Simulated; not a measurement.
Results of a calculation; reference values are marked as such.
Q: These are the eigenvalues of the occupied orbitals of an atom or ion with whole-number occupations (hartree). Code: a radial shooting solver on a logarithmic mesh with Libxc functionals. Model: non-relativistic Kohn-Sham, PBE, spin-polarised, spherical densities, point nucleus.

| orbital | eigenvalue |
|---|---|
| 1s up | -3976.156 |
| 1s down | -3976.133 |
| 2s up | -718.5330 |
| 2s down | -718.5214 |
| 2p up | -696.9597 |
| 2p down | -696.9399 |
| 3s up | -204.3846 |
| 3s down | -204.3708 |
| 3p up | -193.7748 |
| 3p down | -193.7575 |
| 3d up | -173.9917 |
| 3d down | -173.9747 |
| 4s up | -72.95114 |
| 4s down | -72.92245 |
| 4p up | -67.98006 |
| 4p down | -67.94911 |
| 4d up | -58.71343 |
| 4d down | -58.68118 |
| 4f up | -45.86523 |
| 4f down | -45.83344 |
| 5s up | -35.15678 |
| 5s down | -34.97570 |
| 5p up | -32.98804 |
| 5p down | -32.80748 |

Which element is it, and in what charge state? The configuration may be excited. Open shells, if any, are filled with parallel spins first.

A: Z = 95, americium, charge +29: Am29+ in [Kr] 4d10 4f14 5s2 5p4. The list shows which subshells hold electrons but not how many an open one holds; the 1s level, -3976.2 hartree, gives Z - s = 89.2 by -(Z - s)^2/2, which with screening narrows Z to a few neighbours, and the depths of the outer levels then fix element, charge and occupations together.

The calculation behind this needed 0.19 s of wall time on one thread (processor not recorded).
